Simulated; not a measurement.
## Molecular dynamics of Ge2H8

Input file:

```yaml
crystal:
  periodic: [false, false, false]
  atoms:
    - { symbol: Ge, position_ang: [-0.088506, 0.132931, -0.182538] }
    - { symbol: Ge, position_ang: [-0.361958, 0.022933, 2.684089] }
    - { symbol: H, position_ang: [-1.343102, 0.543495, 3.767709] }
    - { symbol: H, position_ang: [0.45299, -1.231626, 3.007814] }
    - { symbol: H, position_ang: [0.597061, 1.240914, 2.426148] }
    - { symbol: H, position_ang: [1.451409, -0.021698, -0.162165] }
    - { symbol: H, position_ang: [-0.388509, 1.620788, -0.485788] }
    - { symbol: H, position_ang: [-0.639775, -0.714474, -1.35956] }
    - { symbol: H, position_ang: [-1.21443, -0.579014, 1.300581] }
    - { symbol: H, position_ang: [-1.768681, -1.014247, 2.13911] }
basis:
  gaussian: { orbitals: def2-SVP }
hamiltonian:
  xc: pbe0
  dispersion: d4
md:
  timestep: 0.5
  n_steps: 200
  ensemble: nve
  temperature: 100.0
  initial_velocities: maxwell_boltzmann
  seed: 5565
```

Run as:

```bash
$ dft run input.yaml --threads 2 --pin off --max-ram 3072MiB --backend cpu --events-out ev --progress --plain --runs-dir out
```

It starts at the highest image of a converged band. Of that band: A structure lower than the last end lies on the path between it and the top, so the climb from that side starts below the end, which may itself be a saddle point or a shallow side well. Neighbouring images differ by up to 3.2 eV, so the band resolves the path poorly. A vibrational analysis at the climbing image gives one clearly imaginary mode, 1816i cm⁻¹: a first-order saddle point.

Output, in part (step lines, the closing report, with atoms numbered from 0):

```
md step     0: t =     0.00 fs  T =   100.0 K  F+E_penalty+E_count = -113133.91449111 eV  E_kin = 0.103408 eV  conserved = -113133.81108311 eV  (25 SCF iters)
md step     1: t =     0.50 fs  T =    98.3 K  F+E_penalty+E_count = -113133.91269348 eV  E_kin = 0.101622 eV  conserved = -113133.81107148 eV  (27 SCF iters)
md step     2: t =     1.00 fs  T =    93.1 K  F+E_penalty+E_count = -113133.90731875 eV  E_kin = 0.096292 eV  conserved = -113133.81102683 eV  (26 SCF iters)
md step     3: t =     1.50 fs  T =    85.2 K  F+E_penalty+E_count = -113133.89909179 eV  E_kin = 0.088138 eV  conserved = -113133.81095396 eV  (26 SCF iters)
md step     4: t =     2.00 fs  T =    75.7 K  F+E_penalty+E_count = -113133.88918121 eV  E_kin = 0.078319 eV  conserved = -113133.81086204 eV  (23 SCF iters)
md step     5: t =     2.50 fs  T =    66.0 K  F+E_penalty+E_count = -113133.87905147 eV  E_kin = 0.068288 eV  conserved = -113133.81076353 eV  (24 SCF iters)
md step     6: t =     3.00 fs  T =    57.6 K  F+E_penalty+E_count = -113133.87026379 eV  E_kin = 0.059591 eV  conserved = -113133.81067272 eV  (24 SCF iters)
md step     7: t =     3.50 fs  T =    51.9 K  F+E_penalty+E_count = -113133.86425711 eV  E_kin = 0.053655 eV  conserved = -113133.81060192 eV  (24 SCF iters)
[... lines left out ...]
Total energy: -113136.83727378 eV, -4157.7020829090 hartree
Atom 0 at     0.067007     0.116324    -1.022144 Å, force    -0.152580     0.666393     0.865580 eV/Å
Atom 1 at    -0.531188     0.031106     3.527709 Å, force    -1.210332    -0.254650    -0.086423 eV/Å
Atom 2 at    -0.333388    -0.259114     2.031530 Å, force    -0.342505     0.506517    -0.017219 eV/Å
Atom 3 at    -1.495081    -1.043062     4.084388 Å, force    -0.055494     0.160852    -0.077866 eV/Å
Atom 4 at    -0.925167     1.406675     4.112930 Å, force    -0.105735    -0.049237    -0.546641 eV/Å
Atom 5 at     0.764800    -0.799102     0.012783 Å, force     0.309515     0.137986    -0.420929 eV/Å
Atom 6 at    -1.248345     0.423359    -0.271993 Å, force    -0.111115     0.014659    -0.330441 eV/Å
Atom 7 at     0.733799     1.482175    -1.334409 Å, force     0.163815    -0.244902     0.325939 eV/Å
Atom 8 at    -0.135745    -0.486547    -2.376347 Å, force    -0.199555    -0.577939    -0.545037 eV/Å
Atom 9 at     0.774417    -0.272573     4.085682 Å, force     1.703986    -0.359678     0.833037 eV/Å
Dipole moment:     0.013866     0.018943    -0.068068 e Å
```

The steps, from the saved trajectory:

```json
{"time (fs)": "0", "T (K)": "100", "potential energy less start (eV)": "0.000", "conserved less start (meV/atom)": "0.00"}
{"time (fs)": "3", "T (K)": "58", "potential energy less start (eV)": "0.044", "conserved less start (meV/atom)": "0.04"}
{"time (fs)": "6", "T (K)": "86", "potential energy less start (eV)": "0.015", "conserved less start (meV/atom)": "0.05"}
{"time (fs)": "9", "T (K)": "288", "potential energy less start (eV)": "-0.193", "conserved less start (meV/atom)": "0.12"}
{"time (fs)": "12", "T (K)": "990", "potential energy less start (eV)": "-0.923", "conserved less start (meV/atom)": "-0.22"}
{"time (fs)": "15", "T (K)": "860", "potential energy less start (eV)": "-0.784", "conserved less start (meV/atom)": "0.23"}
{"time (fs)": "18", "T (K)": "1659", "potential energy less start (eV)": "-1.618", "conserved less start (meV/atom)": "-0.60"}
{"time (fs)": "21", "T (K)": "1771", "potential energy less start (eV)": "-1.729", "conserved less start (meV/atom)": "-0.15"}
{"time (fs)": "24", "T (K)": "1593", "potential energy less start (eV)": "-1.543", "conserved less start (meV/atom)": "0.03"}
{"time (fs)": "27", "T (K)": "1951", "potential energy less start (eV)": "-1.915", "conserved less start (meV/atom)": "-0.11"}
{"time (fs)": "30", "T (K)": "2089", "potential energy less start (eV)": "-2.060", "conserved less start (meV/atom)": "-0.32"}
{"time (fs)": "33", "T (K)": "1997", "potential energy less start (eV)": "-1.963", "conserved less start (meV/atom)": "-0.17"}
{"time (fs)": "36", "T (K)": "2255", "potential energy less start (eV)": "-2.230", "conserved less start (meV/atom)": "-0.23"}
{"time (fs)": "39", "T (K)": "2005", "potential energy less start (eV)": "-1.970", "conserved less start (meV/atom)": "-0.01"}
{"time (fs)": "42", "T (K)": "2069", "potential energy less start (eV)": "-2.035", "conserved less start (meV/atom)": "0.07"}
{"time (fs)": "45", "T (K)": "2595", "potential energy less start (eV)": "-2.585", "conserved less start (meV/atom)": "-0.47"}
{"time (fs)": "48", "T (K)": "2211", "potential energy less start (eV)": "-2.181", "conserved less start (meV/atom)": "0.22"}
{"time (fs)": "51", "T (K)": "2554", "potential energy less start (eV)": "-2.540", "conserved less start (meV/atom)": "-0.25"}
{"time (fs)": "54", "T (K)": "2326", "potential energy less start (eV)": "-2.303", "conserved less start (meV/atom)": "-0.10"}
{"time (fs)": "57", "T (K)": "2061", "potential energy less start (eV)": "-2.027", "conserved less start (meV/atom)": "0.10"}
{"time (fs)": "60", "T (K)": "2577", "potential energy less start (eV)": "-2.563", "conserved less start (meV/atom)": "-0.18"}
{"time (fs)": "63", "T (K)": "2660", "potential energy less start (eV)": "-2.649", "conserved less start (meV/atom)": "-0.22"}
{"time (fs)": "66", "T (K)": "2599", "potential energy less start (eV)": "-2.586", "conserved less start (meV/atom)": "-0.23"}
{"time (fs)": "69", "T (K)": "2574", "potential energy less start (eV)": "-2.560", "conserved less start (meV/atom)": "-0.22"}
{"time (fs)": "72", "T (K)": "2017", "potential energy less start (eV)": "-1.981", "conserved less start (meV/atom)": "0.09"}
{"time (fs)": "75", "T (K)": "2162", "potential energy less start (eV)": "-2.132", "conserved less start (meV/atom)": "0.06"}
{"time (fs)": "78", "T (K)": "2763", "potential energy less start (eV)": "-2.758", "conserved less start (meV/atom)": "-0.51"}
{"time (fs)": "81", "T (K)": "2267", "potential energy less start (eV)": "-2.238", "conserved less start (meV/atom)": "0.33"}
{"time (fs)": "84", "T (K)": "2827", "potential energy less start (eV)": "-2.825", "conserved less start (meV/atom)": "-0.47"}
{"time (fs)": "87", "T (K)": "2318", "potential energy less start (eV)": "-2.294", "conserved less start (meV/atom)": "-0.01"}
{"time (fs)": "90", "T (K)": "2007", "potential energy less start (eV)": "-1.971", "conserved less start (meV/atom)": "0.15"}
{"time (fs)": "93", "T (K)": "2693", "potential energy less start (eV)": "-2.684", "conserved less start (meV/atom)": "-0.21"}
{"time (fs)": "96", "T (K)": "2655", "potential energy less start (eV)": "-2.644", "conserved less start (meV/atom)": "-0.25"}
{"time (fs)": "99", "T (K)": "2693", "potential energy less start (eV)": "-2.684", "conserved less start (meV/atom)": "-0.28"}
```

All steps were run. The conserved energy stayed within 0.78 meV per atom of its start (net change -0.54 meV per atom), so the integration is sound. The kinetic energy rose, since the run started high on the potential surface and went downhill. It ends in pieces (GeH4 + GeH4), so much of that is their flight and rotation, not heat. A run of 0.1 ps of so small a system gives no equilibrium averages. The orbitals stay closed-shell, which can raise the energy where a bond breaks towards radicals; this wasn't checked here.

Between its relaxed ends the band would form Ge1–H9, Ge2–H10 and break Ge1–Ge2, H9–H10. These pairs go: Ge1–H9 1.99 → 1.50 Å, Ge2–H10 1.83 → 1.45 Å, Ge1–Ge2 2.88 → 4.59 Å, H9–H10 1.10 → 6.53 Å. In the last frame they stand as after the step (other bonds may differ from the relaxed reactants and products). Also parted: Ge2–H9 1.73 → 5.94 Å. It ends as GeH4 + GeH4. Pairs count as bonded within 1.25 times the sum of covalent radii (0.12 Å more for H–H).

Last frame:

```xyz
10
Properties=species:S:1:pos:R:3
Ge 0.067 0.116 -1.022
Ge -0.531 0.031 3.528
H -0.333 -0.259 2.031
H -1.495 -1.043 4.084
H -0.925 1.407 4.113
H 0.765 -0.799 0.013
H -1.248 0.423 -0.272
H 0.734 1.482 -1.334
H -0.136 -0.486 -2.376
H 0.774 -0.273 4.086
```

The run took 10 min on 2 threads of Arm Neoverse V1 (shared host), peak memory 0.24 GiB.
